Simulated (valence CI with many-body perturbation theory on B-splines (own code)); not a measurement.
## The 73-electron sequence from Ta to Ts44+

Computed by relativistic CI+MBPT: five valence electrons over a frozen Dirac-Fock core [Xe] 4f14, a basis of 7 s, 7 p, 8 d, 6 f, 4 g, 1 h functions for each j, with the one-electron correlation potential Σ1, the two-electron term Σ2, the three-electron term Σ3, Breit, model QED; selected CI, second order for the rest, scaled by the run's own slope (own B-spline code, finite nucleus). Basis and details of the method differ along the sequence, and some ions are missing.

Excitation energies in eV above the lowest level of each ion. Labels name the leading LS component, so a column can jump where levels mix; a blank means that no level of the computed list carries the label, and where several do, the lowest of them is shown. The ionisation energies from NIST are mostly theoretical or semi-empirical. By estimate, terms of the open shell hold to 2 to 4 % up to charges of about 25 and to about 1 % beyond; near the neutral end and where shells cross, configurations can be misplaced by 0.1 to 0.6 eV.

| Ion | Lowest level | IE (eV) | IE, NIST (eV) | 5d⁵ ⁶S_5/2 | 5d⁵ ⁴D_3/2 | 5d⁵ ²D_5/2 | 5d⁵ ⁴G_9/2 | 5d⁵ ⁴D_7/2 | 5d⁵ ⁴P_1/2 | 5d⁵ ²I_13/2 |
| --- | --- | --- | --- | --- | --- | --- | --- | --- | --- | --- |
| Ta | 5d³6s² ⁴F_3/2 | 7.4696 | 7.54957 |  |  |  |  |  |  |  |
| Re2+ | 5d⁵ ⁶S_5/2 | 27.189 | 27 ± 1.6 | 0 |  |  | 2.331 | 2.621 |  | 3.603 |
| Ir4+ | 5d⁵ ⁶S_5/2 | 57.592 | 57 ± 1.9 | 0 | 2.942 | 3.989 | 3.113 | 3.749 | 3.338 | 4.786 |
| Au6+ | 5d⁵ ⁶S_5/2 | 94.23 | 94 ± 2 | 0 | 3.462 | 4.892 | 3.767 | 4.646 | 4.068 | 5.946 |
| Tl8+ | 5d⁵ ⁶S_5/2 | 136.45 | 135 ± 2.2 | 0 | 3.986 | 5.847 | 4.446 | 5.546 | 4.812 | 7.246 |
| Bi10+ | 5d⁵ ⁶S_5/2 | 183.95 | 183 ± 2.4 | 0 | 4.629 | 7.015 | 5.237 | 7.699 | 5.684 | 8.797 |
| Rn13+ | 5d⁵ ⁶S_5/2 | 264.73 | 264 ± 3 | 0 | 5.943 | 9.388 | 6.745 | 10.38 | 7.353 | 11.74 |
| Ra15+ | 5d⁵ ⁴P_5/2 | 324.73 | 324 ± 3 | 4.538 | 7.075 | 11.45 | 7.989 | 12.65 | 8.723 | 14.14 |
| Th17+ | 5d⁵ ⁴P_5/2 | 389.55 | 389 ± 3 | 5.697 | 8.412 | 13.90 | 9.428 | 15.30 | 10.30 | 16.93 |
| Cm23+ | 5d⁵ ⁴P_5/2 | 612.16 | 611 ± 4 | 10.54 | 13.69 | 15.65 | 26.53 | 25.74 | 16.29 | 27.69 |
| Cf25+ | 5d⁵ ⁴P_5/2 | 695.61 | 695 ± 4 | 12.62 | 15.91 | 18.01 | 30.93 | 30.11 | 18.73 | 32.16 |
| Fm27+ | 5d⁵ ⁴P_5/2 | 783.63 | 782 ± 4 | 14.95 | 18.37 | 20.61 | 35.81 | 34.98 | 21.42 | 37.11 |
| No29+ | 5d⁵ ²D_5/2 | 876.19 | 875 ± 4 | 17.54 | 21.09 | 0 | 41.23 | 40.36 | 24.36 | 42.58 |
| Rf31+ | 5d⁵ ²D_5/2 | 973.28 | 972 ± 4 | 20.40 | 24.09 | 0 | 47.19 | 46.29 | 27.58 | 48.61 |
| Sg33+ | 5d⁵ ²D_5/2 | 1074.9 | 1073 ± 5 | 23.57 | 27.39 | 0 | 53.74 | 52.81 | 31.09 | 55.22 |
| Hs35+ | 5d⁵ ²D_5/2 | 1181 | 1180 ± 5 | 27.04 | 30.99 | 0 | 60.91 | 59.96 | 67.54 | 62.45 |
| Ds37+ | 5d⁵ ²D_5/2 | 1291.6 | 1290 ± 4 | 30.84 | 34.92 | 0 | 68.73 | 67.75 | 75.62 | 70.33 |
| Cn39+ | 5d⁵ ²D_5/2 | 1406.7 |  | 35.00 | 39.20 | 0 | 77.25 | 76.25 | 84.39 | 78.91 |
| Mc42+ | 5d⁵ ²D_5/2 | 1587.8 |  | 41.91 | 46.31 | 0 | 91.41 | 90.36 | 98.93 | 93.15 |
| Ts44+ | 5d⁵ ²D_5/2 | 1714.1 |  | 47.00 | 51.54 | 0 | 101.8 | 100.8 | 109.6 | 103.6 |

Task: Does the computed ground configuration or its J change in this range?

Result: Yes, from 5d³6s² ⁴F_3/2 in Ta to 5d⁵ ⁶S_5/2 in Re2+.

Shares of the ionisation energy in eV, for some of the ions:

```tsv
Ion	Σ1	Σ2	Σ3	Breit	QED
Ta	0.593	-0.295	-0.0234	-0.00488	-0.00706
Ir4+	1.17	0.984	-0.0259	0.0401	0.00290
Tl8+	1.49	1.39	-0.0179	0.0396	0.00642
Rn13+	1.75	1.71	0.0234	-0.00887	0.0147
Th17+	1.90	1.92	0.0428	-0.0714	0.0215
Cf25+	2.11	2.22	0.0345	-0.227	0.0321
No29+	2.19	2.35	0.0119	-0.338	0.0363
Sg33+	2.26	2.46	-0.00925	-0.459	0.0389
Ds37+	2.33	2.57	-0.0319	-0.612	0.0399
Mc42+	2.40	2.71	-0.0520	-0.843	0.0371
```

Timing: 20 timed runs behind this took 4.3 to 25 min of wall time each (median 6.4 min), on one thread of various AMD EPYC, Arm Neoverse and Intel Xeon processors. The hosts were shared, so the times are rough.
